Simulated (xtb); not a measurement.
xtb was given this input:
```
$ xtb mol.xyz --gfn 2 --uhf 1 --vomega --json

# file mol.xyz
10

C      0.67023001    -1.21301268     0.01660638
C     -0.69813799    -1.21042624     0.01090450
C     -1.35138918     0.02093919    -0.00584071
C     -0.54991544     1.15118291    -0.01540279
N      0.76543740     1.10803952    -0.00945833
C      1.40217708    -0.05556826     0.00644601
H     -1.26564203    -2.13039141     0.01903934
H     -2.42934792     0.09083587    -0.01110606
H     -0.98188245     2.14375647    -0.02850853
H      2.48102376    -0.01916706     0.01050327
```

Task: Estimate the vertical electron affinity (with the method's empirical shift) that xtb with GFN2-xTB returns for this input.

Result: 0.37 eV

Task: What vertical ionisation energy (with the method's empirical shift) does GFN2-xTB give?

Result: 7.74 eV
